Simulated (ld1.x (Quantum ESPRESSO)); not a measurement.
**How hard is this Li (Z = 3) PAW potential?**

- Element: Li (Z = 3)
- Generator: ld1.x (Quantum ESPRESSO) 7.5
- Type: PAW
- Functional: PBE
- Relativity: scalar-relativistic
- Frozen core: none
- Valence charge: 3
- Reference configuration: 1s2 2s1 2p0
- Partial waves: 1s (bound): rcut 0.72, rcutus 0.96 bohr; 2s (bound): rcut 0.72, rcutus 0.96 bohr; 2p (bound, empty): rcut 2.80, rcutus 3.56 bohr; 2p channel at 1.25 Ry: rcut 2.80, rcutus 3.56 bohr
- Local potential: all-electron potential smoothed inside 3.16 bohr (lloc = -1)
- Core correction: none
- Augmentation charge: BG, radius 0.76 bohr

The pseudo-atom Hamiltonian at the reference potential is diagonalised in spherical Bessel functions j_l(qr) that vanish at 20 bohr, with q² up to the cutoff. All-electron valence levels (Ry): 1s -3.8112, 2s -0.2112, 2p -0.0801.

Problem. How do the lowest levels (Ry) of each channel move with the cutoff, and are there ghosts?

Solution.

```tsv
cutoff (Ry)	s #1	s #2	p #1	d #1	d #2	f #1	Σ f·Δε (mRy)
8	-2.7854	-0.1523	-0.0801	0.0439	0.1357	0.0982	2110.6
12	-3.2036	-0.1672	-0.0801	0.0439	0.1357	0.0982	1259.3
21	-3.6086	-0.1860	-0.0801	0.0439	0.1357	0.0982	430.6
30	-3.7371	-0.1955	-0.0801	0.0439	0.1357	0.0982	164.1
45	-3.8034	-0.2054	-0.0801	0.0439	0.1357	0.0982	21.7
55	-3.8101	-0.2087	-0.0801	0.0439	0.1357	0.0982	4.7
80	-3.8109	-0.2110	-0.0801	0.0439	0.1357	0.0982	0.9
100	-3.8111	-0.2112	-0.0801	0.0439	0.1357	0.0982	0.3
400	-3.8112	-0.2112	-0.0801	0.0439	0.1357	0.0982	0.0
```

Result: no extra level below or beside the all-electron valence levels (s, p, d, f tested); 10 mRy is reached at 50 Ry and 1 mRy at 80 Ry.

The calculation behind this needed 1.1 s of wall time on one thread (processor not recorded).
